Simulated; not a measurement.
Reactions of CH₈OSi₂ (`C[SiH2][SiH2]O`).

Calculated with an electronic-structure code (gas phase, PBE0-D4/def2-TZVP geometries, no zero-point term in ΔE). CCSD(T)/CBS adds triple-zeta CCSD(T) − MP2 to the extrapolated MP2 energy (def2 sets, frozen cores). This one scheme is used for every species. DFT in def2-TZVPP. B3LYP here is the variant with VWN-RPA as its local correlation; programs differ in this. def2 core potentials past Kr. For As, Br, Ge, Sn outer-core shells are correlated without core-valence functions, which leaves a few kJ/mol of doubt a bond. Scalar relativity is left out up to krypton. Each species was taken in one conformer, which may not be the lowest.

| reaction | CCSD/CBS(def2) (kcal/mol) | PBE-D4 (kcal/mol) | B3LYP-D4 (kcal/mol) | CCSD(T)/CBS(def2) (kcal/mol) |
| --- | --- | --- | --- | --- |
| `C[SiH2][SiH2]O` + HBr → `C[SiH2][SiH2]Br` + H₂O | -5.2 | -5.5 | -3.6 | -5.5 |
| `C[SiH2][SiH2]O` + H–F → `O[SiH2][SiH2]F` + CH₄ | -31.2 | -27.9 | -32.0 | -30.3 |
| `C[SiH2][SiH2]O` + `[AsH3]` → `C[SiH2][SiH2][AsH2]` + H₂O | 9.7 | 6.8 | 10.4 | 8.8 |
| `C[SiH2][SiH2]O` + `CO[SiH](O)O` → `CO[SiH](O)O[SiH2]O` + `C[SiH3]` | -35.4 | -28.1 | -34.6 | -34.8 |
| `C[SiH2][SiH2]O` + H–F → `C[SiH2][SiH2]F` + H₂O | -10.9 | -10.0 | -10.8 | -10.6 |
| `C[SiH2][SiH2]O` + `C[N]([GeH3])[SiH](O)F` → `CN([SiH2]O)[SiH](O)F` + `C[SiH2][GeH3]` | -21.5 | -19.9 | -21.4 | -21.5 |
| `C[SiH2][SiH2]O` + `[CH3][AlH][O][SiH3]` → `[CH3][AlH][O][SiH2]C` + `O[SiH2][SiH3]` | -2.2 | -2.3 | -2.2 | -2.3 |
| `C[SiH2][SiH2]O` + `C[S][SnH3]` → `O[SiH2][SiH2][SnH3]` + `CSC` | 14.4 | 12.0 | 14.0 | 14.1 |
| `C[SiH2][SiH2]O` + `[OH][SnH]([OH])[Br]` → `C[O][SnH]([OH])[Br]` + `O[SiH2][SiH3]` | 23.1 | 23.0 | 21.8 | 23.2 |
| `C[SiH2][SiH2]O` → `C[SiH](O)[SiH3]` | -2.3 | -2.0 | -2.2 | -2.3 |

Largest T1 diagnostic: 0.013, for `O[SiH2][SiH2][SnH3]`.

Wall times of runs on species here (2 to 15 atoms): PBE-D4/def2-TZVPP single point (25 runs), 0.2 to 11 s each on 2 to 4 threads, plus one NVIDIA H100 GPU for 3 of the runs; PBE0-D4/def2-TZVP vibrational analysis (17 runs), 0.8 s to 3.6 min each on 2 to 4 threads, plus one NVIDIA H100 GPU for one of the runs. They ran on various AMD EPYC, Arm Neoverse and Intel Xeon processors (where recorded). Some hosts and some GPUs were shared, so the times are rough. The program was a development build.
